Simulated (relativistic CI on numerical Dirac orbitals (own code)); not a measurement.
Radial Dirac CI calculation of Th⁶⁵⁺.

Command:

```sh
python run_levels.py task.json out
```

Input:

```
atom Th  Z=90  charge=65  electrons=25
nucleus A=232  rms_radius_fm=6.3633
hamiltonian dirac-coulomb  breit=on  qed=on  c_scale=1
orbitals kli  potential=per-configuration
slater_scale 1
correlation none
mixing on
grid step=0.0125 r_max=2.1
scf mixing=0.4 start=green max_iterations=150 tolerance=1e-10 node_fill=0.05
configurations
  [Ar] 3d7
end
```

Output:

```
SCF 1: [Ar] 3d7
 iter      energy (Ha)   residual   last orbital (Ha)
    1    -22222.228965   7.32e+00   -386.45076
    2    -22320.460168   4.26e+00   -336.84701
    3    -22369.133179   1.58e-01   -274.72017
    4    -22369.266058   7.67e-02   -275.99198
    5    -22369.282317   3.67e-04   -275.05752
    6    -22369.282314   9.32e-05   -275.05399
    7    -22369.282313   5.56e-06   -275.05248
    8    -22369.282313   3.88e-08   -275.05256
    9    -22369.282313   3.58e-08   -275.05256
   10    -22369.282313   3.18e-11   -275.05256
orbital energies (Ha): 2s -912.5883  2p1/2 -887.2695  2p3/2 -760.2944  3s -340.1708  3p1/2 -329.3405  3p3/2 -297.8900  3d3/2 -281.7477  3d5/2 -275.0526
configuration averages (Ha): Dirac-Coulomb, Breit, QED
  3d7                         -22369.282313   31.257964   23.960348
levels: no., configuration, term, J, E (cm-1), weight
   1 3d7                    4F   9/2              0.0  0.54
   2 3d7                    2P   3/2         148082.8  0.49
   3 3d7                    2D   5/2         233787.7  0.53
   4 3d7                    4F   7/2        1382151.7  0.82
   5 3d7                    4F   9/2        1442752.2  0.40
   6 3d7                    4P   3/2        1496163.9  0.38
   7 3d7                    4P   5/2        1519714.1  0.55
   8 3d7                    2H   11/2       1526495.8  1.00
   9 3d7                    2P   1/2        1531699.7  0.51
  10 3d7                    2F   7/2        1619692.0  0.61
  11 3d7                    2F   5/2        1661055.6  0.58
  12 3d7                    2D   3/2        1871739.0  0.89
  13 3d7                    4F   5/2        2836666.6  0.69
  14 3d7                    4P   3/2        2887583.4  0.37
lowest total energy -22322.359857 Ha
end: converged
```

Against the reference input this run has: nuclear radius 6.3633 fm, SCF tolerance 1e-10. The reference run ends at -22324.475511 Ha with Breit and QED terms. With a changed speed of light or nuclear radius the levels are not those of the real ion, and the QED model is not rescaled.
